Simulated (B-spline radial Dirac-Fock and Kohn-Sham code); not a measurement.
Z = 101 (mendelevium), transition energy 133 keV. Model: a Dirac-Hartree-Slater potential of the neutral atom with a Latter tail (no hole, which puts coefficients of high multipoles low close above an edge), finite nucleus with surface currents. Program: a radial atomic solver. The K shell is not open to conversion at this energy. Subshells that would emit electrons below 1 keV are left out.

Question: A pure transition shows α(L) = 4640, L1/L2 = 5.19 and L1/L3 = 0.274. What is its multipolarity?
A. M2
B. M3
C. E4
D. E2
E. M4
F. M1
G. E1
H. E3

Answer: E. For comparison, α(L), L1/L2, L1/L3 are E1 0.0592, 1.49, 2.15; E2 5.77, 0.0803, 0.161; E3 102, 0.0658, 0.166; E4 1060, 0.0584, 0.159; M1 3.91, 6.72, 275; M2 38.3, 7.73, 4.65; M3 430, 6.30, 0.715.

Values without a named source are computed, but for edge energies of neutral atoms, which are taken from tables.
